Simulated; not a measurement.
Values are calculated unless marked as measured or tabulated.
Problem. Spin polarisation of the 4s1 shell in the gallium ion Ga2+. Start: [Ar] 3d10 4s(up 0.5, down 0.5); electrons of 4s are moved from spin down to spin up, other shells keep equal spins. Code: a radial shooting solver on a logarithmic mesh with Libxc functionals. Model: scalar-relativistic Kohn-Sham, PBE, spin-polarised, spherical densities, finite nucleus; Fermi nuclear charge, rms radius of each element as measured or else 0.836 A^(1/3) + 0.57 fm. Estimate the energy gained and the exchange splitting at a moment of 1 Bohr magnetons.

Solution. At moment 1 the spin-polarisation energy is -0.338 eV and the 4s exchange splitting 1.400 eV, that is 1.400 eV per Bohr magneton; E = -I m^2/4 would give I = 1.351 eV.

Run times: of two timed runs behind this, the shorter took 0.16 s of wall time and the longer 0.19 s, on one thread (processor not recorded).
